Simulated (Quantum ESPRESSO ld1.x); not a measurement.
Results of a calculation; reference values are marked as such.
Problem. The aim is neutral americium in [Rn] 5f7 7s2. This ld1.x (Quantum ESPRESSO 7.5) run was made with `OMP_NUM_THREADS=1 ld1.x < ld1.in > ld1.out`. Can the result be used? Name any fault.

```
 &input
    zed=0.0,
    iswitch=1,
    rel=1,
    lsd=1,
    dft='PW',
    config='[Rn] 5f7 7s2',
    verbosity='high',
    prefix='ld1',
    max_out_wfc=37,
    file_charge='ld1.rho',
 /
```

Output (excerpt):

```
     Program LD1 v.7.5 starts

WARNING: Atom    not found
```

Solution. No (crashed). The line at issue: zed=0.0. A zed of zero is read as not set; no element symbol is given either, so there is no nucleus and the run dies. The sound input gives -30375.704 hartree.

Time and hardware: of two timed runs behind this (1 unconverged or failed), the shorter lasted 0.6 s of wall time and the longer 1.3 s, on one thread of Intel Xeon at 2.6 GHz. The hosts were shared with other jobs, which can slow a run.
